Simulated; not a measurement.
The same redistribution along the group Ti, Zr, Hf.

Program: an electronic-structure code. Geometries: PBE0-D4/def2-TZVP. ΔE: electronic, gas phase. CBS: MP2 limit from def2 TZ/QZ plus the TZ coupled-cluster correction, frozen cores. Functionals use def2-TZVPP. Elements past krypton have def2 core potentials. For Hf, Ti, Zr outer-core shells are correlated without core-valence functions, which leaves a few kJ/mol of doubt a bond. Scalar relativity is left out up to krypton. One conformer a species, not always the lowest.

| reaction | MP2/CBS(def2) (kJ/mol) | PBE0-D4 (kJ/mol) | ωB97M-V (kJ/mol) | LDA (SPW92) (kJ/mol) |
| --- | --- | --- | --- | --- |
| `C#[C][Ti]([F])([F])[F]` + `BCS` → `[F][Ti]([F])([F])[SH]` + `BCC#C` | -105 | -108 | -100 | -118 |
| `C#[C][Zr]([F])([F])[F]` + `BCS` → `[F][Zr]([F])([F])[SH]` + `BCC#C` | -101 | -105 | -98 | -114 |
| `C#[C][Hf]([F])([F])[F]` + `BCS` → `[F][Hf]([F])([F])[SH]` + `BCC#C` | -96 | -101 | -94 | -109 |

Q: Give the CCSD(T)/CBS values in the same order. (Best estimate.)

A: The calculation gave: -98, -96, -92 kJ/mol.

Largest T1 diagnostic: 0.025, for `[F][Ti]([F])([F])[SH]`.

Wall-clock times of runs on species here (6 to 9 atoms): PBE0-D4/def2-TZVPP single point (8 runs), 1.3 to 17 s each; CCSD(T)/def2-TZVPP single point (8 runs), 21 s to 3.8 min each. They ran on 2 to 4 threads of various Arm Neoverse and Intel Xeon processors (where recorded). Some hosts were shared, so the times are rough. The program was a development build.
